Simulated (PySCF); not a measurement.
**Removing the step error of a finite difference**

System: cyclobutane (C$_{4}$H$_{8}$), singlet, geometry from GFN2-xTB, atoms displaced at random by about 0.03 Å a coordinate. Level: PySCF with R2SCAN/STO-3G, gradient. Sums are taken with unrounded values, so a last digit can differ.

Central differences of the energy along y of atom 10 gave a gradient component of 0.005925 Eh/bohr at step 0.05 and 0.005968 Eh/bohr at step 0.2 (atomic units).

**Question.** Extrapolate to zero step.

**Answer.** The leading error of a symmetric difference goes as h², so A(h) = A0 + c h². Then c = (0.005968 - (0.005925))/(0.2² - 0.05²) = 0.00115 (atomic units) and A0 = 0.005925 - c × 0.05² = 0.005922 Eh/bohr. The analytic value from the same program and level (with grid response) is 0.005922 Eh/bohr: the smaller step missed it by 0.000003, the extrapolation by 0.000000.
